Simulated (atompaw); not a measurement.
**Cutoff test, Th, PAW (atompaw)**

atompaw 4.2.0.5 input, output lines left out:

```
Th 90
LDA-PW scalarrelativistic loggrid 2001 logderivrange -3 5 201
7 7 6 5 0 0
7 0 1.5
7 1 0
6 2 2
5 3 0
0 0 0
c
c
c
c
c
c
v
c
c
c
c
c
v
c
c
c
v
c
v
3
3.00 2.60 2.10 2.10
y
2.55
n
y
4.85
n
y
-0.05
n
y
2.25
n
custom polynom vanderbiltortho besselshape
4 0 troulliermartins
3.00
3.00
3.00
3.00
3.00
3.00
1.50
3.00
```

The pseudo-atom Hamiltonian at the reference potential is diagonalised in spherical Bessel functions j_l(qr) that vanish at 20 bohr, with q² up to the cutoff. All-electron valence levels (Ry): 7s -0.5194, 7p -0.2505, 6d -0.4352, 5f -0.5065.

How do the lowest levels (Ry) of each channel move with the cutoff, and are there ghosts?

```csv
cutoff (Ry),s #1,s #2,s #3,p #1,p #2,p #3,d #1,f #1,Σ f·Δε (mRy)
8,-5.9544,-0.5191,-0.0968,-2.1893,-0.2502,-0.0344,-0.4341,0.0136,2.5
10,-5.9761,-0.5192,-0.0969,-2.2974,-0.2503,-0.0344,-0.4349,0.0136,0.7
12,-5.9809,-0.5193,-0.0969,-2.3322,-0.2504,-0.0344,-0.4350,0.0136,0.5
15,-5.9823,-0.5194,-0.0969,-2.3553,-0.2505,-0.0345,-0.4350,0.0135,0.2
400,-5.9871,-0.5194,-0.0970,-2.3941,-0.2505,-0.0345,-0.4352,-0.5065,0.0
```

Result: ghost states, extra bound levels that the all-electron valence spectrum of the same l lacks: s at -81.5 eV, p at -32.6 eV (a true bound ghost makes a file unfit for plane-wave use); 10 mRy is reached at 8 Ry and 1 mRy at 10 Ry.

The cutoffs count occupied waves only; the empty 5f level needs 45 Ry at the loose tolerance.

The atompaw run behind this took 10 s of wall time on one thread (processor not recorded).
